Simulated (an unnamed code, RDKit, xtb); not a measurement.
Molecule: sum formula BBr2F, net charge 0, singlet state. SMILES: BrB(F)Br

Atoms: B1, F2, Br3, Br4. Bonds: B1-F2, B1-Br3, B1-Br4.

Optimised bond lengths (Å) and angles (degrees) at several levels: GFN-FF with xtb; UFF with RDKit; GFN1-xTB with xtb; GFN2-xTB with xtb; B3LYP-D3(BJ)/def2-TZVP with the unnamed code.

```tsv
coordinate	GFN-FF	UFF	GFN1-xTB	GFN2-xTB	B3LYP-D3(BJ)/def2-TZVP
B1-F2	1.326	1.444	1.323	1.311	1.311
B1-Br3	1.981	1.999	1.932	1.867	1.912
F2-B1-Br3	119.4	120.0	117.7	118.6	119.0
Br3-B1-Br4	121.2	120.0	124.6	122.7	121.9
```
